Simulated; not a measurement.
The gradient vanishes at this geometry of FH5O2Si2 (O[SiH2][Si@@H](O)F).

```xyz
10

O     -1.6919     0.8483     1.0124
Si    -1.1739     0.0634    -0.3431
Si     1.0693    -0.5466    -0.0299
O      1.9404     0.8170     0.2073
F      1.2116    -1.5212     1.2349
H     -2.6008     1.1503     1.0368
H     -1.9802    -1.1643    -0.6094
H     -1.2866     0.9211    -1.5592
H      1.6153    -1.3244    -1.1767
H      2.8970     0.7563     0.2268
```
Charge 0, spin multiplicity 1.

**Question.** Is this stationary point a minimum or a saddle point for PBE0/def2-TZVP, restricted as run? Give the evidence from the Hessian.

**Answer.** Minimum. Harmonic wavenumbers (cm⁻¹): 41, 114, 133, 169, 230, 280, 356, 412, 504, 725, 743, 775 (the lowest ones). Another start of this set ends 6.11 kJ/mol lower at this level (same bonds, mirror-image configuration at the Si bearing F; that end against this one: sorted bond angles differing by up to 8°; O–Si–Si–O torsions 19° against 60°; C1).
